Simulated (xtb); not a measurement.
H6BP, charge +1, doublet, from a rough starting geometry (a state made from the parent by changing its charge; the spin is typed, not shown lowest); GFN2-xTB run with xtb.

The xtb input:
```
$ xtb mol.xyz --gfn 2 --chrg 1 --uhf 1 --opt vtight --json

# file mol.xyz
8

B      0.35981935     0.89734082     0.54975649
H      1.50339532     0.59882885     0.89184664
H      0.29945768     1.78370014    -0.19733772
H     -0.33648206     0.90376336     1.53422039
P     -0.22408879    -0.63058565    -0.46011217
H      0.32142193    -0.95617460    -1.62468850
H     -1.57003550    -0.62240207    -0.91196291
H     -0.31530099    -1.90206103     0.09697334
```

The log (banner, timings and long lists left out):

```
   ID    Z sym.   atoms
    1    5 B      1
    2    1 H      2-4, 6-8
    3   15 P      5

           -------------------------------------------------
          |                Calculation Setup                |
           -------------------------------------------------

           -------------------------------------------------
          |                 G F N 2 - x T B                 |
           -------------------------------------------------

          ...................................................
          :                      SETUP                      :
          :.................................................:
          :  # basis functions                  20          :
          :  # atomic orbitals                  19          :
          :  # shells                           11          :
          :  # electrons                        13          :
          :  max. iterations                   250          :
          :  Hamiltonian                  GFN2-xTB          :
          :  restarted?                      false          :
          :  GBSA solvation                  false          :
          :  PC potential                    false          :
          :  electronic temp.          300.0000000     K    :
          :  accuracy                    1.0000000          :
          :  -> integral cutoff          0.2500000E+02      :
          :  -> integral neglect         0.1000000E-07      :
          :  -> SCF convergence          0.1000000E-05 Eh   :
          :  -> wf. convergence          0.1000000E-03 e    :
          :  Broyden damping             0.4000000          :
          :  net charge                          1          :
          :  unpaired electrons                  1          :
          ...................................................

 iter      E             dE          RMSdq      gap      omega  full diag
   1     -6.3151304 -0.631513E+01  0.851E+00    6.98       0.0  T
   2     -6.3443297 -0.291994E-01  0.472E+00    6.97       1.0  T
   3     -6.3512838 -0.695409E-02  0.173E+00    6.23       1.0  T
   4     -6.3529562 -0.167238E-02  0.602E-01    6.48       1.0  T
   5     -6.3518785  0.107772E-02  0.744E-01    6.48       1.0  T
   6     -6.3540920 -0.221347E-02  0.251E-01    6.55       1.0  T
   7     -6.3541725 -0.805678E-04  0.874E-02    6.59       1.0  T
   8     -6.3542026 -0.300445E-04  0.258E-02    6.58       1.4  T
   9     -6.3542030 -0.458368E-06  0.149E-02    6.58       2.4  T
[...]
 * total energy  :    -6.2863473 Eh     change       -0.2716583E-10 Eh
 * total energy  :    -6.2974669 Eh     change       -0.1111962E-01 Eh
 * total energy  :    -6.3003918 Eh     change       -0.2924895E-02 Eh
 * total energy  :    -6.3011926 Eh     change       -0.8007707E-03 Eh
 * total energy  :    -6.3016613 Eh     change       -0.4687088E-03 Eh
 * total energy  :    -6.3018221 Eh     change       -0.1607948E-03 Eh
 * total energy  :    -6.3018940 Eh     change       -0.7197858E-04 Eh
 * total energy  :    -6.3019054 Eh     change       -0.1136052E-04 Eh
 * total energy  :    -6.3019074 Eh     change       -0.2022362E-05 Eh
 * total energy  :    -6.3019080 Eh     change       -0.5529762E-06 Eh
 * total energy  :    -6.3019081 Eh     change       -0.1052725E-06 Eh
 * total energy  :    -6.3019081 Eh     change       -0.5900883E-07 Eh
   *** GEOMETRY OPTIMIZATION CONVERGED AFTER 12 ITERATIONS ***
         :: total energy              -6.301908145560 Eh    ::
[...]
     1   5 B        3.739     0.059    21.581     7.502
     2   1 H        0.927     0.161     1.320     1.796
     3   1 H        0.929     0.092     1.862     2.134
     4   1 H        0.929     0.092     1.862     2.134
     5  15 P        3.886     0.296   147.740    21.834
     6   1 H        0.977     0.100     1.777     2.083
     7   1 H        0.978     0.099     1.785     2.088
     8   1 H        0.977     0.100     1.777     2.083

 Mol. C6AA /au·bohr⁶  :        607.079556
 Mol. C8AA /au·bohr⁸  :      21600.580370
 Mol. α(0) /au        :         41.654205

Wiberg/Mayer (AO) data.
largest (>0.10) Wiberg bond orders for each atom

 ---------------------------------------------------------------------------
     #   Z sym  total        # sym  WBO       # sym  WBO       # sym  WBO
 ---------------------------------------------------------------------------
     1   5 B    3.393 --     5 P    0.900     4 H    0.821     3 H    0.821
                             2 H    0.743
     2   1 H    0.934 --     1 B    0.743
     3   1 H    0.979 --     1 B    0.821
     4   1 H    0.979 --     1 B    0.821
     5  15 P    3.786 --     7 H    0.921     8 H    0.908     6 H    0.908
                             1 B    0.900
     6   1 H    0.990 --     5 P    0.908
     7   1 H    0.990 --     5 P    0.921
     8   1 H    0.990 --     5 P    0.908
 ---------------------------------------------------------------------------

Topologies differ in total number of bonds
Writing topology from bond orders to xtbtopo.mol

molecular dipole:
                 x           y           z       tot (Debye)
 q only:        0.028      -0.236      -0.154
   full:       -0.080      -0.415      -0.289       1.301
molecular quadrupole (traceless):
                xx          xy          yy          xz          yz          zz
 q only:       -1.037       2.435       1.211       1.731       2.740      -0.174
  q+dip:       -0.843       2.477       0.792       1.654       2.295       0.051
   full:       -0.505       1.749       0.915       1.559       2.322      -0.410

optimized geometry written to: xtbopt.xyz

           -------------------------------------------------
          | TOTAL ENERGY               -6.301908145560 Eh   |
          | GRADIENT NORM               0.000050901229 Eh/α |
          | HOMO-LUMO GAP               6.169378725039 eV   |
           -------------------------------------------------

normal termination of xtb
```
